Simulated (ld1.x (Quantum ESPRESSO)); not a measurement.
## PBE ultrasoft dataset for Cd (Z = 48), fully relativistic all-electron reference.

Input for ld1.x (Quantum ESPRESSO) 7.5:

```
&input
   title='Cd', zed=48., rel=2, dft='PBE', iswitch=3,
   config='[Kr] 4d10 5s2 5p0', rel_dist='average',
   nld=5, rlderiv=2.05, eminld=-7.0, emaxld=5.0, deld=0.02
 /
 &inputp
   pseudotype=3, tm=.true., lloc=-2, rcloc=1.20,
   nlcc=.false.,
   which_augfun='PSQ', rmatch_augfun_nc=.true.,
   file_pseudopw='Cd.UPF', file_wfcaegen='ae.wfc', file_wfcncgen='nc.wfc', file_beta='beta', file_chi='chi', file_wfcusgen='us.wfc'
 /
6
5S  1  0   2.00   0.00  1.40  1.90  0.0
5S  1  0   0.00   3.15  1.40  1.90  0.0
4P  2  1   6.00   0.00  1.30  1.60  0.0
5P  3  1   0.00   0.00  1.30  1.60  0.0
4D  3  2  10.00   0.00  1.45  1.90  0.0
4D  3  2   0.00   2.10  1.45  1.90  0.0
 &test
   configts(1)='4p6 4d10 5s2 5p0'
 /
```

Command:

```bash
ld1.x < Cd.in > Cd.out
```

The program printed (shortened: banner, matrices, multipoles, cross overlaps and the repeated all-electron block are left out):

```
[... start of the log left out ...]

     Wfc 4P LC norm =  0.99960435 SC norm =  0.00039543 missing  0.00000022

     Wfc 5P LC norm =  0.99998185 SC norm =  0.00001735 missing  0.00000080

     Wfc 5P LC norm =  0.99998390 SC norm =  0.00001238 missing  0.00000372

     Wfc 4D LC norm =  0.99975667 SC norm =  0.00024327 missing  0.00000006

     Wfc 4D LC norm =  0.99976310 SC norm =  0.00023402 missing  0.00000288
      Wfc-us  5S rcutus= 1.923  Estimated cut-off energy=    32.49 Ry
      Wfc-us  5S rcutus= 1.923  Estimated cut-off energy=    16.24 Ry
      Wfc-us  4P rcutus= 1.614  Estimated cut-off energy=    33.26 Ry
      Wfc-us  4P rcutus= 1.614  Estimated cut-off energy=    33.04 Ry
      Wfc-us  5P rcutus= 1.614  Estimated cut-off energy=    62.00 Ry
      Wfc-us  5P rcutus= 1.614  Estimated cut-off energy=    61.35 Ry
      Wfc-us  4D rcutus= 1.923  Estimated cut-off energy=    32.07 Ry
      Wfc-us  4D rcutus= 1.923  Estimated cut-off energy=    32.01 Ry
      Wfc-us  4D rcutus= 1.923  Estimated cut-off energy=    58.52 Ry
      Wfc-us  4D rcutus= 1.923  Estimated cut-off energy=    58.36 Ry

     Q pseudized with Bessel functions
     Expected ecutrho=     249.7640 due to l1=  1   l2=  2

       Warning: n=1, l=0 expected 0 nodes, found 1
       Setting wfc to zero for this iteration
       (This warning will only be printed once per wavefunction)

       Zero norm: self consistency problem; state:  5 (l=  0, j=0.5)

 %%%%%%%%%%%%%%%%%%%%%%%%%%%%%%%%%%%%%%%%%%%%%%%%%%%%%%%%%%%%%%%%%%%%%%%%%%%%%%
     Error in routine chargeps (1):
     negative rho
 %%%%%%%%%%%%%%%%%%%%%%%%%%%%%%%%%%%%%%%%%%%%%%%%%%%%%%%%%%%%%%%%%%%%%%%%%%%%%%

     stopping ...
```

The run stopped because the pseudo-density turned negative during the self-consistent test, most likely because a state had been found with a wrong node count and its wave set to zero before.

The run took about 0.25 s on one core of a shared server CPU.
